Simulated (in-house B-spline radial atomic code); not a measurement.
Hs3+: [Ne] 3s1 3p6 3d10 4s2 4p6 4d10 4f14 5s2 5p6 5d10 5f14 6s2 6p6 6d5 7s1 (with a hole in an inner shell)

All numbers are computed (Dirac-Kohn-Sham LDA VWN5, spherical fractional occupations; Fermi nucleus of rms radius 5.96664 fm) with a B-spline radial code for spherical atoms, not measured.

Effective charges: Z_r = [3n² - l(l+1)]/(2<r>) from the radius, Z_e = n√(-2ε) from the energy, and Slater's rules. Values are occupation-weighted means over j. An effective charge above Z reflects the relativistic contraction of the inner shells.

```
shell  electrons   ε (eV)  <r> (bohr)     Z_r     Z_e  Slater
   1s          2  -173590     0.01053  142.49  112.95  107.70
   2s          2   -34791     0.04319  138.91  101.13  103.85
   2p          6   -27970      0.0423  118.21   90.68  103.85
   3s          1  -9307.6      0.1137  118.76   78.47   97.10
   3p          6  -7437.9      0.1203  103.89   70.14   97.10
   3d         10  -5790.8      0.1128   93.10   61.89   87.85
   4s          2  -2638.5      0.2434   98.58   55.70   81.10
   4p          6  -2017.9      0.2666   86.28   48.71   81.10
   4d         10  -1412.3      0.2784   75.43   40.75   69.85
   4f         14  -902.96      0.2645   68.07   32.59   58.45
   5s          2  -684.22      0.4837   77.53   35.46   51.35
   5p          6  -474.66      0.5482   66.58   29.53   51.35
   5d         10  -261.56      0.6284   54.90   21.92   37.85
   6s          2  -141.49       1.011   53.43   19.35   19.35
   6p          6  -86.493       1.239   42.78   15.13   19.35
   5f         14  -83.593      0.7739   40.70   12.39   26.45
   6d          5   -36.12       1.751   29.12    9.78    7.60
   7s          1  -34.595       2.331   31.53   11.16    5.95
```

The least bound orbital is 7s1/2 at -34.6 eV, and it is also the most diffuse (<r> = 2.331 bohr). The part-filled 3s shell lies below the filled 5f shell in orbital energy.

Spin-orbit splittings of the orbital energies (j = l + 1/2 above j = l - 1/2 when positive): 2p 8836 eV, 3p 2130 eV, 3d 382.2 eV, 4p 603.3 eV, 4d 101.9 eV, 4f 30.22 eV, 5p 169.6 eV, 5d 24.77 eV, 6p 32.75 eV, 5f 4.938 eV, 6d 2.768 eV.

For the 1s electron the small component carries 18.7 % of the norm, the zero-frequency Breit interaction raises the level by 908.9 eV, self-energy by 702.2 eV, and vacuum polarisation lowers it by 229.4 eV.

Cost: the run behind this needed 2.2 s (wall time) on one thread (processor not recorded).
